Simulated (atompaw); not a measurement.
## PBE PAW (atompaw) dataset for beryllium (Be), scalar-relativistic all-electron reference.

The input file (atompaw 4.2.0.5):

```
Be 4
GGA-PBE scalarrelativistic loggrid 1500 logderivrange -2 5 176
2 2 0 0 0 0
2 1 0
0 0 0
c
v
v
2
3.00 2.60 2.35 2.00
y
0.4
n
y
0.75
n
y
0.3
y
2.2
n
custom polynom vanderbiltortho sinc
bessel
3.00
3.00
3.00
3.00
3.00
3.00
PWSCFOUT
UPFDX 0.0125d0 UPFXMIN -7.d0 UPFZMESH 4.d0
END
```

Command:

```bash
atompaw < Be.input > Be.log
```

Resulting log (summary file):

```
Completed calculations for Be (AE)

 Exchange-correlation type: GGA, Perdew-Burke-Ernzerhof

 Radial integration grid is logarithmic
 r0 =   1.7861479E-03 h =   7.1445917E-03   n =      1500 rmax =   8.0000000E+01

 Scalar relativistic calculation

 AEatom converged in  21 iterations
   nz     =   4.00
   delta  =       1.317533705454E-18

 All Electron Orbital energies:
  n  l      occupancy      energy
  1  0      2.0000000E+00 -7.8065188E+00
  2  0      2.0000000E+00 -4.1230618E-01
  2  1      0.0000000E+00 -1.4834216E-01

 Total energy
   Total                    :      -29.26574374827557

 ---
 Completed calculations for Be (SC)

 Exchange-correlation type: GGA, Perdew-Burke-Ernzerhof

 Radial integration grid is logarithmic
 r0 =   1.7861479E-03 h =   7.1445917E-03   n =      1500 rmax =   8.0000000E+01

 Scalar relativistic calculation

 SCatom converged in   1 iterations
   nz     =   4.00
   delta  =       1.316815878857E-20

 Valence Electron Orbital energies:
  n  l      occupancy      energy
   2  0      2.0000000E+00 -4.1230618E-01
   2  1      0.0000000E+00 -1.4834216E-01

 Total energy
   Total                    :      -29.26574374827210
   Valence                  :       -6.54376980011488

 PAW parameters:
       lmax =            2
         rc =    3.0104459872666647
        irc =         1041
   rc_shape =    2.6093607344448166
    rc_vloc =    2.3608198819228385
    rc_core =    2.0028040522817441
   Vloc: truncated form - Vps(r)=A.sin(qr)/r for r<rc
   Projector type: polynomial pseudization + Vanderbilt ortho.
   Sinc^2 compensation charge shape zeroed at   2.6094E+00

 Number of basis functions     6
 No.   n  nodes  l      Energy         Cp coeff         Occ
  1    2    1    0   -0.4123062E+00  0.3074037E+03  0.2000000E+01
  2  999    2    0    0.4000000E+00  0.3113400E+01  0.0000000E+00
  3    2    0    1   -0.1483422E+00  0.2890357E+03  0.0000000E+00
  4  999    1    1    0.7500000E+00  0.9263448E+01  0.0000000E+00
  5  999    0    2    0.3000000E+00  0.3062701E+03  0.0000000E+00
  6  999    1    2    0.2200000E+01  0.1119145E+01  0.0000000E+00

 Eigenvalues of overlap operator (in the basis of projectors):
    1        2.38779266E-02
    2        3.15847723E-02
    3        2.92670194E-01
    4        2.28334428E+01
    5        5.28410585E+01
    6        6.40719658E+01

 Orbital leakage outside PAW augmentation regions
   orb  is_core?  %out_of_sphere
   1 0    T           0.00
   2 0    F          30.47
   2 1    F          47.08

 Summary of PAW energies
   Total valence energy     :     -6.54377065321085
   Smooth energy            :      0.63039334605323
   One center               :     -7.17416399926408
   Smooth kinetic           :      0.69429126562868
   Vloc energy              :      0.26473875737909
   Smooth exch-corr         :     -0.90793673031638
   One-center xc            :     -4.53155861208713
```

The run took about 1.2 s on one core of a shared server CPU.
